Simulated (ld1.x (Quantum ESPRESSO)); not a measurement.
Logarithmic derivatives: radium, PAW

Ra (Z = 88), PAW, made with ld1.x (Quantum ESPRESSO) 7.5 (PBEsol, scalar-relativistic). Core [Xe] 4f14 5d10, reference 6s2 6p6 6d0 7s2 7p0. Waves: 6s (bound): rcut 3.00, rcutus 3.30 bohr; 7s (bound): rcut 3.00, rcutus 3.30 bohr; 6p (bound): rcut 2.70, rcutus 2.95 bohr; 7p (bound, empty): rcut 2.70, rcutus 2.95 bohr; 6d (bound, empty): rcut 4.05, rcutus 4.65 bohr; 6d channel at 2.65 Ry: rcut 4.05, rcutus 4.65 bohr. Local part: all-electron potential smoothed inside 3.25 bohr (lloc = -1). Core correction: Bessel-smoothed model core, default radius (core density twice the valence density). Augmentation charge: BESSEL, radius 1.95 bohr.

The phase is arctan(r·u′/u) with u = r·R(r), unwrapped; energies in Ry, scanned from -5 to 5 Ry. A pole is an energy at which the radial function vanishes at the test radius. The pseudo phase is shifted by a multiple of π to meet the all-electron one at the reference energy, and phase errors are pseudo minus all-electron; the curves can meet again beyond the range given. Levels narrower than the energy grid can be missing from the lists of poles.

```
channel  radius (bohr)  reference energy (Ry)  poles, all-electron             poles, pseudo  unbroken range about the reference energy with phases within 0.05 rad  phase error 1 Ry above the reference energy (rad)
      s           5.04                  -0.24    -2.57, 0.19, 2.58         -2.57, 0.19, 2.68                                                              below 1.1                                             +0.005
      p           5.04                  -0.07    -1.21, 0.80, 3.44  -1.21, -0.61, 0.79, 3.46                                                            -0.6 to 1.8                                             -0.002
      d           5.04                  -0.10     0.11, 1.89, 4.81          0.11, 1.90, 4.71                                                              below 0.7                                             +0.169
```

The ghost test of this file was not conclusive. Its overlap operator is not positive definite in a basis up to 400 Ry (lowest eigenvalue p -0.64), so the file is unfit for use: the generalised eigenproblem breaks down once the basis is large enough, and its test numbers describe a broken file.

Phases in the d channel:

| E (Ry) | all-electron | pseudo |
| --- | --- | --- |
| -5.00 | 1.481 | 1.481 |
| -4.74 | 1.479 | 1.479 |
| -4.48 | 1.476 | 1.476 |
| -4.22 | 1.473 | 1.473 |
| -3.96 | 1.470 | 1.470 |
| -3.70 | 1.466 | 1.466 |
| -3.44 | 1.462 | 1.462 |
| -3.18 | 1.458 | 1.458 |
| -2.92 | 1.452 | 1.453 |
| -2.66 | 1.447 | 1.447 |
| -2.40 | 1.440 | 1.440 |
| -2.14 | 1.432 | 1.432 |
| -1.88 | 1.422 | 1.422 |
| -1.62 | 1.409 | 1.409 |
| -1.36 | 1.393 | 1.393 |
| -1.10 | 1.370 | 1.371 |
| -0.84 | 1.335 | 1.336 |
| -0.58 | 1.269 | 1.270 |
| -0.32 | 1.059 | 1.061 |
| -0.06 | -1.122 | -1.122 |
| 0.20 | -1.661 | -1.657 |
| 0.46 | -1.858 | -1.844 |
| 0.72 | -2.348 | -2.268 |
| 0.98 | -4.046 | -3.953 |
| 1.24 | -4.493 | -4.476 |
| 1.50 | -4.620 | -4.614 |
| 1.76 | -4.687 | -4.684 |
| 2.02 | -4.736 | -4.734 |
| 2.28 | -4.782 | -4.781 |
| 2.54 | -4.839 | -4.839 |
| 2.80 | -4.941 | -4.940 |
| 3.06 | -5.275 | -5.268 |
| 3.32 | -7.062 | -7.037 |
| 3.58 | -7.599 | -7.595 |
| 3.84 | -7.721 | -7.721 |
| 4.10 | -7.777 | -7.779 |
| 4.36 | -7.812 | -7.816 |
| 4.62 | -7.838 | -7.845 |
| 4.88 | -7.859 | -7.871 |

Timing: the run behind this took 2 s (wall time) on one thread (processor not recorded).
